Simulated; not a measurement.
`[CH3][AlH-]([CH3])[OH+][SiH3]`. Total charge 0; spin multiplicity 1.

Cartesian coordinates in Å:
```
C -2.2297 -0.2703 -0.3442
Al -0.3867 0.4050 -0.4199
C 0.0014 2.2524 0.1248
O 0.6339 -0.7251 0.8310
Si 1.8588 -1.6304 0.0634
H -2.7005 -0.0746 0.6260
H -2.8602 0.2161 -1.0966
H -2.2895 -1.3476 -0.5283
H 0.5883 -0.2454 -1.5546
H -0.4279 2.4919 1.1043
H 1.0752 2.4585 0.1760
H -0.4263 2.9710 -0.5829
H 0.5479 -0.7899 1.7851
H 2.8778 -0.7493 -0.5349
H 1.2818 -2.6108 -0.8734
H 2.4558 -2.3514 1.2243
```

Task: List the harmonic frequencies (cm⁻¹, unscaled) at PBE0-D4/def2-TZVP. (An estimate is asked.)

Result: Computed: 31, 82, 93, 110, 130, 144, 215, 219, 288, 387, 504, 530, 576, 591, 654, 686, 692, 728, 779, 789, 837, 931, 963, 972, 1027, 1216, 1217, 1440, 1444, 1448, 1452, 1761, 2200, 2284, 2301, 3024, 3025, 3097, 3098, 3108, 3108, 3885.

Task: Is this a minimum?

Result: Yes, all 42 modes are real.

Task: Give the ideal-gas thermochemistry at 298.15 K and 1 bar (rigid rotor, harmonic oscillator; point group Cs, symmetry number 1).

Result: Zero-point energy 311.4 kJ/mol; H(298) − E = 342.2 kJ/mol; entropy 423.7 J/(mol·K), of which translation 167.0, rotation 117.2, vibration 139.5; G(298) − E = 215.9 kJ/mol. Modes under 100 cm⁻¹ are hindered rotations or soft bends, so the harmonic entropy is rough.

Task: Rotational constants (cm⁻¹)?

Result: 0.1366, 0.05401, 0.04364.

Wall-clock times of runs on this molecule (16 atoms): PBE0-D4/def2-TZVP relaxation, 59 s; PBE0-D4/def2-TZVP vibrational analysis, 5.6 min. They ran on 4 threads of Arm Neoverse V2. The hosts were shared with other jobs. The program was a development build.
